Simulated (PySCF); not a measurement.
Spectroscopy problems

Level of theory: coordinates at the GFN2-xTB level, NMR shieldings at PBE0/pcSseg-1/GIAO, in PySCF (equivalent nuclei averaged, no solvent, no relativistic terms, single conformer).

δ = σ(ref) − σ, references computed at the same level: TMS for 1H (σref 31.72) and 13C (σref 186.93). Where no couplings were computed, multiplicities follow the n + 1 count of equivalent neighbours, and m marks all less simple cases (inequivalent or close neighbours, rings, F or P nearby). Shifts are as computed. Against solution values, carbons near 30 ppm lie about +3 ppm off and those near 130 ppm about +5 ppm; carbons on Cl a further +6 ppm. Of 1211 compounds with measured shifts, 218 miss one by over three times the rms of a fit or turn the order of signals round; such compounds aren't used in these exercises. Carbons bonded to Cl come out too deshielded.

**Question.** C6H9ClO2. 1H NMR (500 MHz, computed): δ 6.25 (br s, 1H), 5.49 (br s, 1H), 4.05 (s, 2H), 2.49 (q, 2H), 1.20 (t, 3H). 13C{1H} NMR (computed): δ 178.4 (C), 159.7 (C), 112.8 (CH2), 53.2 (CH2), 32.1 (CH2), 10.5 (CH3). What is it?

**Answer.** `InChI=1S/C6H9ClO2/c1-3-6(8)9-5(2)4-7/h2-4H2,1H3`. The formula gives 2 degrees of unsaturation (no ring in the answer). 6 carbon signals for 6 carbons: no two carbons are equivalent. Carbon types of the structure: 2 × C, 3 × CH2, 1 × CH3, which accounts for all hydrogens. δC 178.4: ester carbonyl carbon; it is a carbonyl in resonance with an O or N lone pair, the region of acids, esters and amides. δC 159.7: alkene carbon bearing oxygen; an sp2 carbon further deshielded by the attached heteroatom. δC 112.8: β carbon of an enol-ether or enamine type C=C; the O or N lone pair pushes π density onto this β carbon and shields it. δH 2.49: hydrogen on an sp3 CH2 α to a carbonyl; α to C=O.

The shifts were computed for this structure.

**Question.** C7H8O2. 1H NMR (400 MHz, computed): δ 6.09 (m, 1H), 2.46 (m, 2H), 2.37 (m, 2H), 2.23 (s, 1H), 1.86 (m, 1H), 1.68 (m, 1H). 13C{1H} NMR (computed): δ 157.2 (C), 82.3 (CH), 79.9 (C), 65.7 (CH), 31.4 (CH2), 12.6 (CH2). Identify the compound.

**Answer.** `C#CC(=O)OC1CCC1`. The formula gives 4 degrees of unsaturation (1 ring in the answer). 6 carbon signals for 7 carbons: some carbons are equivalent by symmetry or fast rotation. Carbon types of the structure: 2 × C, 2 × CH, 3 × CH2, which accounts for all hydrogens. δC 157.2: ester carbonyl carbon; lone-pair donation from the attached heteroatom keeps it upfield of a ketone carbonyl. δC 82.3: terminal alkyne carbon; the triple bond shields along its axis, which puts it between sp3 and sp2 carbons. δC 79.9: alkyne carbon; sp carbons lie upfield of alkene carbons because the cylindrical π system leaves one tensor component strongly shielded. δC 65.7: sp3 CH bonded to O; deshielded by the electronegative neighbour.

The shifts were computed for this structure.

Cost: of two timed runs behind this (PBE0/pcSseg-1 NMR shielding; inputs of 17 to 18 atoms), the shorter took 31 s of wall time and the longer 51 s, on one thread (processor not recorded).
